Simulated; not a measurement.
Series [Ni(II)(NH3)5X]: PBE-D4/def2-SVP single points on relaxed structures, gas phase. HOMO and LUMO are taken over both spins. Names give formal oxidation states. The structures are stationary points that may keep the symmetry of their start.

Problem. Estimate the order by gap (eV), lowest first.
A. [Ni(NCS)(NH3)5]+ (CH15N6NiS⁺) (triplet)
B. [Ni(NCMe)(NH3)5]2+ (C2H18N6Ni²⁺) (triplet)
C. [Ni(dmso-O)(NH3)5]2+ (C2H21N5NiOS²⁺) (triplet)

Solution. A (1.75), C (2.14), B (2.20).

In full:

| species | atoms | state | geometry | HOMO (eV) | LUMO (eV) | gap (eV) | point group (within 0.1 Å) |
| --- | --- | --- | --- | --- | --- | --- | --- |
| [Ni(NCS)(NH3)5]+ (CH15N6NiS⁺) | 24 | triplet | PBE-D4/def2-SVP | -7.74 | -5.99 | 1.75 | – |
| [Ni(NCMe)(NH3)5]2+ (C2H18N6Ni²⁺) | 27 | triplet | PBE-D4/def2-SVP | -12.12 | -9.91 | 2.20 | – |
| [Ni(dmso-O)(NH3)5]2+ (C2H21N5NiOS²⁺) | 31 | triplet | r2SCAN-D4/def2-SVP | -11.59 | -9.45 | 2.14 | – |

The gap (eV) runs from 1.75 ([Ni(NCS)(NH3)5]+) to 2.20 ([Ni(NCMe)(NH3)5]2+).

Time and hardware: 9 of the runs behind this (inputs of 24 to 31 atoms) took 3.3 s to 2.4 min of wall time each (median 32 s), on 2 to 4 threads of AMD EPYC 7R13 or Arm Neoverse V1, plus one NVIDIA H100 GPU for 3 of the runs. The hosts and some GPUs were shared with other jobs. The program was a development build.
